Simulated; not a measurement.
C3H6I2, SMILES `CC(I)CI`, relaxed with RKS PBE0-D4/def2-TZVP from a PBE-D4/def2-SVP geometry. The force threshold is 0.005 eV/Å; the program also tests the step.

Charge 0, multiplicity 1. I takes the def2 core potential.

Start:

```xyz
11

C    -1.302   -0.289   -0.062
C     0.072   -0.104    0.554
I     0.784   -2.053    1.376
C     1.171    0.346   -0.379
I     0.810    2.405   -1.094
H    -1.665    0.693   -0.434
H    -1.271   -0.991   -0.919
H    -2.030   -0.669    0.678
H     0.038    0.527    1.463
H     2.157    0.407    0.111
H     1.236   -0.270   -1.295
```

```tsv
step	energy (eV)	largest force (eV/Å)	largest move (Å)
1	-19409.5163	0.583	0.000
2	-19409.5633	0.322	0.081
3	-19409.5789	0.106	0.041
4	-19409.5801	0.027	0.010
5	-19409.5802	0.010	0.009
6	-19409.5802	0.001	0.002
```

End:

```xyz
11

C    -1.286   -0.286   -0.063
C     0.077   -0.108    0.557
I     0.760   -2.014    1.360
C     1.159    0.348   -0.380
I     0.799    2.366   -1.063
H    -1.644    0.679   -0.433
H    -1.247   -0.983   -0.902
H    -2.003   -0.663    0.666
H     0.039    0.526    1.442
H     2.133    0.395    0.097
H     1.212   -0.260   -1.280
```

It took 16 s on 2 threads of an AMD EPYC 7R13 on a shared host and a share of an NVIDIA H100 80 GB, with 0.91 GiB of host memory at the peak.
